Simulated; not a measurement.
Initial-state core-level shifts of neutral americium when its valence configuration changes from [Rn] 5f7 7s2. Method: scalar-relativistic Kohn-Sham, PBE, spin-polarised, spherical densities, finite nucleus; open shells are filled with parallel spins first (spin-orbit coupling, left out, can overturn this in heavy ions); Fermi nuclear charge, rms radius 5.9048 fm; computed with a radial shooting solver on a logarithmic mesh with Libxc functionals. Shifts are changes of the shell-averaged eigenvalues in eV (positive: less bound); the change of the density at the nucleus, which sets a Mossbauer isomer shift, is in e/bohr^3, on a base of 8.753e+06.

valence	2p	4f	5d	6p	density at nucleus
5f6 6d1 7s2	-4.820	-5.110	-4.713	-2.506	+149.0
5f7 6d2	+0.969	+0.926	+1.031	+1.218	-313.3
5f7 6d1 7s1	+0.653	+0.623	+0.692	+0.842	-146.9
5f5 7s2 7p2	-15.672	-16.217	-15.296	-10.220	+450.3
5f6 6d2 7s1	-3.746	-4.065	-3.614	-1.346	-27.9
5f7 6d0.5 7s1.5	+0.331	+0.316	+0.351	+0.422	-77.5
5f6 7s2 7p1	-7.482	-7.736	-7.385	-5.138	+209.8
5f7 7s1 7p1	-1.421	-1.422	-1.416	-1.370	-135.1
5f5 6d2 7s2	-9.928	-10.555	-9.593	-4.826	+309.1

Time and hardware: 10 timed runs behind this needed 0.45 to 0.48 s of wall time each (median 0.46 s), on one thread (processor not recorded).
